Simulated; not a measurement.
Input (RI-MP2/aug-cc-pV(Q+d)Z):
A basis named .json is the Basis Set Exchange file of that set.

Input:
```yaml
crystal:
  periodic: [false, false, false]
  atoms:
    - {symbol: O, position_ang: [-0.00000000, -0.00000000, -1.51012766]}
    - {symbol: Si, position_ang: [0.00000000, 0.00000000, 0.00000000]}
    - {symbol: O, position_ang: [0.00000000, 0.00000000, 1.51012766]}
basis:
  gaussian:
    orbitals: aug-cc-pV_Q+d_Z.json
    fitting: {mean_field: def2-universal-jkfit, correlation: aug-cc-pVQZ-RIFIT.json}
magnetization: {spin_polarized: true, initial_magnetization: 2}
correlation: {method: mp2, electrons: outside_noble_gas}
```

End of the output:

```
integrals: 0.21 GiB planned
282 factors; integrals over basis functions are off by at most 1.2e0 eV
530 factors; integrals over basis functions are off by at most 6.2e-1 eV
mean field: 0.68 GiB planned
mean field evaluation 1: about -11931.5184 eV, gradient 2.8e1 eV
mean field evaluation 2: about -11933.4278 eV, gradient 2.1e1 eV
mean field evaluation 4: about -11935.0811 eV, gradient 1.3e0 eV
mean field evaluation 8: about -11935.1355 eV, gradient 6.8e-2 eV
mean field evaluation 16: about -11935.1356 eV, gradient 2.4e-5 eV
mean field evaluation 32: about -11935.2715 eV, gradient 2.7e-1 eV
mean field evaluation 64: about -11931.4953 eV, gradient 7.6e0 eV
mean field evaluation 96: about -11935.0812 eV, gradient 1.3e0 eV
mean field -11935.64235842 eV, -438.6267664030 hartree, gradient 2.2e-6 eV, S^2 2.061857; 13 other end points of the search recorded, 0 dependent functions left out
7 core orbitals not correlated
reference -11935.64235842 eV, -438.6267664030 hartree; 9, 7 occupied and 233, 235 virtual orbitals, 530 factors
second order -15.57392031 eV of doubles, -0.00000000 eV of singles
Total energy: -11951.21627873 eV, -439.1990974179 hartree
```
